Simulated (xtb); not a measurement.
Input for xtb:
```
$ xtb mol.xyz --gfn 2 --opt vtight --json

# file mol.xyz
5

C     -0.00021723    -0.01498689     0.14722567
Cl     0.02346112     1.44774661    -0.84280542
Cl    -0.01305237    -1.45947785    -0.81828857
H     -0.92340126     0.02428682     0.77066886
H      0.89800559    -0.01605471     0.81743513
```

Problem. What does this run give for the dipole moment, HOMO-LUMO gap, total energy at the end of the optimisation?

Solution. 
| Property | Value |
|---|---|
| dipole moment | 1.77 D |
| HOMO-LUMO gap | 6.15 eV |
| total energy at the end of the optimisation | -12.2460 Eh |
